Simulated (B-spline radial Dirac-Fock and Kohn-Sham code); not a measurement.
The M5 (3d5/2) hole of thorium ions: width and yield against charge

Calculated with an atomic code on a B-spline grid, using a relativistic independent-particle model: LDA orbitals of the hole state, radiative multipoles to third order, Auger rates from the Coulomb interaction with a continuum orbital, Dirac-Fock energies. Tabulated ground configurations, configuration averages; single configurations, so decays that open only by mixing (as 1s 2s² with 1s 2p² in Be-like ions) are missing and such tiny yields are far too low.

| ion | configuration | radiative (eV) | non-radiative (eV) | yield |
| --- | --- | --- | --- | --- |
| Th | [Rn] 6d2 7s2 | 0.143 | 3.33 | 0.0410 |
| Th⁺ | [Rn] 6d1 7s2 | 0.143 | 3.33 | 0.0410 |
| Th²⁺ | [Rn] 5f1 6d1 | 0.143 | 3.34 | 0.0411 |
| Th³⁺ | [Rn] 5f1 | 0.143 | 3.34 | 0.0412 |
| Th⁴⁺ | [Xe] 4f14 5d10 6s2 6p6 | 0.143 | 3.33 | 0.0411 |
| Th⁵⁺ | [Xe] 4f14 5d10 6s2 6p5 | 0.143 | 3.33 | 0.0410 |
| Th⁶⁺ | [Xe] 4f14 5d10 6s2 6p4 | 0.143 | 3.33 | 0.0410 |
| Th⁷⁺ | [Xe] 4f14 5d10 6s2 6p3 | 0.143 | 3.34 | 0.0410 |
